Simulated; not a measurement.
The numbers below are computed, except where a source is named.
Species: neutral boron. Configuration: [He] 2s2 2p1 (the NIST ground configuration).

Code: a radial shooting solver on a logarithmic mesh with Libxc functionals. Model: non-relativistic Kohn-Sham, exchange-only LDA, spin-polarised, spherical densities, point nucleus; open shells are filled with parallel spins first.

Energy parts (eV):
| part | energy |
|---|---|
| total | -654.804 |
| kinetic | 654.804 |
| electron-nucleus | -1532.920 |
| Hartree | 311.213 |
| exchange | -87.899 |

Orbitals (lengths in bohr, moments of r in powers of bohr; r(90%) holds 90 % of the orbital's charge):
orbital  occ.  eigenvalue (eV)   <1/r>  r(90%)     <r>
1s up       1        -176.8921   4.606   0.600  0.3332
1s down     1        -176.5001   4.614   0.598  0.3323
2s up       1          -8.9069  0.7345    3.15   1.969
2s down     1          -7.3228  0.7163    3.26   2.021
2p up       1          -3.2687  0.5957    4.01   2.313
2p down     0          -1.8293  0.5580    4.50   2.542

The highest occupied level is 2p up at -3.269 eV. The electron density at the nucleus is 70.77 e/bohr^3.

The run behind this took 0.05 s on one thread (processor not recorded).
